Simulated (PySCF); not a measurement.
Screening by computed properties: pick the candidate that meets the target.

Species are written as SMILES; each is one conformer at its optimised geometry, gas phase, non-relativistic unless stated; the electronic structure was computed with PySCF and density fitting.

The conformers computed, where there is a choice (atom-mapped SMILES and torsion angles):
- `[CH3:1]/[CH:2]=[N:3]\[N:4]=[C:5](/[CH2:6][CH3:7])[CH:8]([CH3:9])[CH3:10]`: C2–N3–N4–C5 103°, N4–C5–C6–C7 -98°, N4–C5–C8–C9 37°
- `[CH2:1]=[CH:2][N:3]([NH:4][CH:5]1[CH2:6][CH2:7]1)[CH:8]([CH3:9])[CH3:10]`: C1–C2–N3–N4 -10°, C2–N3–N4–C5 -68°, N3–N4–C5–C6 176°, C2–N3–C8–C9 -153°
- `[CH:1]#[C:2][c:3]1[n:4][n:5][c:6]([CH:7]2[CH2:8][CH2:9]2)[o:10]1`: N5–C6–C7–C8 -39°
- `[CH3:1]/[CH:2]=[N:3]/[N:4]=[C:5](/[CH3:6])[C:7]([CH3:8])([CH3:9])[CH3:10]`: C2–N3–N4–C5 107°, N4–C5–C7–C8 123°
- `[CH3:1][CH2:2][NH:3][N:4]([CH:5]1[CH2:6][CH2:7]1)[CH:8]1[CH2:9][CH2:10]1`: C1–C2–N3–N4 -168°, C2–N3–N4–C5 152°, N3–N4–C5–C6 -65°, N3–N4–C8–C9 162°

Task: Wanted: HOMO–LUMO gap below 5.6 eV (PBE0/pcSseg-1) and dipole moment above 3 D (PBE0/pcSseg-1), at GFN2-xTB geometries. Which candidate meets both?
A. `C#Cc1nnc(C2CC2)o1`
B. `C(C)(/C(C)=N\N=C\C)(C)C`
C. `C=CN(NC1CC1)C(C)C`
D. `C#Cc1ccc(C#N)c(F)c1`
E. `C(/C)=N/N=C(\CC)C(C)C`
F. `CCNN(C1CC1)C1CC1`

Result: D. Computed values:
| species | HOMO–LUMO gap | dipole moment |
| --- | --- | --- |
| C#Cc1ccc(C#N)c(F)c1 | 5.28 eV | 5.19 D |
| C#Cc1nnc(C2CC2)o1 | 5.87 eV | 3.38 D |
| C(C)(/C(C)=N\N=C\C)(C)C | 6.31 eV | 1.75 D |
| C(/C)=N/N=C(\CC)C(C)C | 6.57 eV | 2.16 D |
| C=CN(NC1CC1)C(C)C | 6.68 eV | 0.73 D |
| CCNN(C1CC1)C1CC1 | 7.76 eV | 1.24 D |

Task: Wanted: HOMO energy above -6 eV (PBE0/pcSseg-1) and smallest rotational constant above 0.6 GHz (GFN2-xTB), at GFN2-xTB geometries. Which candidate meets both?
A. `C=CN(NC1CC1)C(C)C`
B. `C#Cc1ccc(C#N)c(F)c1`
C. `C/C=N\N=C(/CC)C(C)C`
D. `C#Cc1nnc(C2CC2)o1`

Result: A. Computed values:
```
            species  HOMO energy  smallest rotational constant
C#Cc1ccc(C#N)c(F)c1     -7.64 eV                     0.557 GHz
  C#Cc1nnc(C2CC2)o1     -7.24 eV                     0.672 GHz
C/C=N\N=C(/CC)C(C)C     -6.46 eV                     0.742 GHz
  C=CN(NC1CC1)C(C)C     -5.52 eV                     0.809 GHz
```

Cost: 6 timed runs behind this (PBE0/pcSseg-1 NMR shielding; inputs of 15 to 26 atoms) needed 23 s to 3 min of wall time each (median 84 s), on one thread of Arm Neoverse V1 (where recorded). Some hosts were shared with other jobs.
